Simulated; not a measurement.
The mean radii <r> (bohr) of the occupied orbitals of an atom or ion are listed with their occupations. Calculated with a radial shooting solver on a logarithmic mesh with Libxc functionals: Dirac Kohn-Sham, LB94 model potential, spin-unpolarised, spherical densities, finite nucleus; Fermi nuclear charge, rms radius of each element as measured or else 0.836 A^(1/3) + 0.57 fm.

| orbital | occ. | <r> |
|---|---|---|
| 1s1/2 | 2 | 0.01279 |
| 2s1/2 | 2 | 0.05282 |
| 2p1/2 | 2 | 0.04244 |
| 2p3/2 | 4 | 0.05324 |
| 3s1/2 | 2 | 0.1378 |
| 3p1/2 | 2 | 0.1290 |
| 3p3/2 | 4 | 0.1483 |
| 3d3/2 | 4 | 0.1275 |
| 3d5/2 | 6 | 0.1332 |
| 4s1/2 | 2 | 0.2988 |
| 4p1/2 | 2 | 0.2961 |
| 4p3/2 | 4 | 0.3336 |
| 4d3/2 | 4 | 0.3285 |
| 4d5/2 | 6 | 0.3395 |
| 4f5/2 | 6 | 0.3243 |
| 4f7/2 | 8 | 0.3296 |
| 5s1/2 | 2 | 0.6120 |
| 5p1/2 | 2 | 0.6327 |
| 5p3/2 | 4 | 0.7145 |
| 5d3/2 | 4 | 0.7900 |
| 5d5/2 | 6 | 0.8184 |
| 6s1/2 | 2 | 1.354 |
| 6p1/2 | 2 | 1.512 |
| 6p3/2 | 4 | 1.775 |
| 5f5/2 | 6 | 1.240 |
| 5f7/2 | 2 | 1.283 |

Name the element and its charge. Open shells, if any, fill j = l - 1/2 first.

Answer. Z = 96, curium, charge +2: Cm2+ in [Rn] 5f8. The 1s radius gives Z: for a bare nucleus <r> = (2 gamma + 1)/(2Z) with gamma = sqrt(1 - (Z/c)^2), 0.01264 bohr for Z = 96, and screening makes it slightly larger (0.01279 here). The occupations add up to 94, and the charge is Z minus that.

Time and hardware: the calculation behind this took 0.26 s (wall time) on one thread (processor not recorded).
